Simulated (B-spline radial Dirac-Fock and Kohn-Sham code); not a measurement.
# Electron momentum distribution of Pa¹⁶⁺: Compton profiles

System: the Pa¹⁶⁺ ion in the configuration 1s2 2s2 2p6 3s2 3p6 3d10 4s2 4p6 4d10 4f14 5s2 5p6 5d7.

Input of the calculation (task.json; shells as n, l, electrons):

```json
{"items": [{
  "Z": 91,
  "q": 16,
  "cfg": [[1, 0, 2], [2, 0, 2], [2, 1, 6], [3, 0, 2], [3, 1, 6], [3, 2, 10], [4, 0, 2], [4, 1, 6], [4, 2, 10], [4, 3, 14], [5, 0, 2], [5, 1, 6], [5, 2, 7]],
  "A": 231,
  "rrms": 5.6995,
  "do": ["scatter"],
  "s": [0.0, 0.05, 0.1, 0.15, 0.2, 0.25, 0.3, 0.35, 0.4, 0.45, 0.5, 0.6, 0.7, 0.8, 0.9, 1.0, 1.1, 1.2, 1.4, 1.6, 1.8, 2.0, 2.5, 3.0, 3.5, 4.0, 5.0, 6.0],
  "pz": [0, 0.1, 0.2, 0.3, 0.4, 0.5, 0.6, 0.8, 1.0, 1.2, 1.4, 1.6, 1.8, 2.0, 2.5, 3.0, 4.0, 5.0, 7.0, 10.0, 15.0, 20.0, 30.0, 40.0, 60.0, 100.0],
  "hv_scatter": [1000, 2000, 5000, 8047.8, 20000, 50000, 100000, 1000000]
}]}
```

Run with: `python xray_run.py task.json out`

Level of theory: the impulse approximation on configuration-average Dirac-Fock orbitals; a radial atomic solver. pz is in atomic units of momentum; subshell profiles are per electron, for a selection of subshells; open shells are spread over both j values by their weights.

```
 pz   J total   J 4s1/2   J 4f7/2   J 5p3/2   J 5d5/2
  0     5.129     0.117    0.0485     0.166     0.137
0.3     5.115     0.117    0.0485     0.166     0.137
0.4     5.103     0.116    0.0485     0.166     0.137
0.5     5.088     0.115    0.0485     0.166     0.137
0.6     5.070     0.114    0.0485     0.165     0.137
0.8     5.021     0.112    0.0485     0.164     0.137
  1     4.956     0.109    0.0485     0.161     0.137
1.2     4.874     0.105    0.0485     0.156     0.136
1.4     4.774     0.101    0.0485     0.149     0.135
1.6     4.655    0.0969    0.0485     0.140     0.132
1.8     4.519    0.0922    0.0485     0.129     0.129
  2     4.368    0.0871    0.0485     0.117     0.124
2.5     3.943    0.0739    0.0484    0.0837     0.105
  3     3.507    0.0607    0.0483    0.0533    0.0803
  4     2.803    0.0378    0.0476    0.0198    0.0350
  5     2.368    0.0227    0.0457    0.0136    0.0127
  7     1.765    0.0127    0.0376    0.0107   0.00685
 10     1.065    0.0115    0.0218   0.00230   0.00385
 15    0.5271   0.00342   0.00626   0.00129  0.000567
 20    0.3016   0.00124   0.00162  0.000511  0.000467
 30    0.1212  0.000822  0.000123  9.37e-05  0.000196
 40   0.05818  0.000209  1.29e-05  8.12e-05  5.04e-05
 60   0.01910  3.76e-05    < 1e-6  2.38e-05  3.70e-06
100  0.004480  2.27e-05    < 1e-6  1.68e-06    < 1e-6
```

J(0) = 5.129. The 5p3/2 subshell gives the largest part, 13 %.

Mean momentum ⟨p⟩ by subshell (a.u.): 1s1/2 109, 2s1/2 38.8, 2p1/2 50.3, 2p3/2 40.8, 3s1/2 19.3, 3p1/2 22.9, 3p3/2 20.1, 3d3/2 24.1, 3d5/2 23.2, 4s1/2 10.3, 4p1/2 11.6, 4p3/2 10.4, 4d3/2 11.7, 4d5/2 11.3, 4f5/2 12.4, 4f7/2 12.2, 5s1/2 5.22, 5p1/2 5.66, 5p3/2 5.18, 5d3/2 5.44, 5d5/2 5.30.
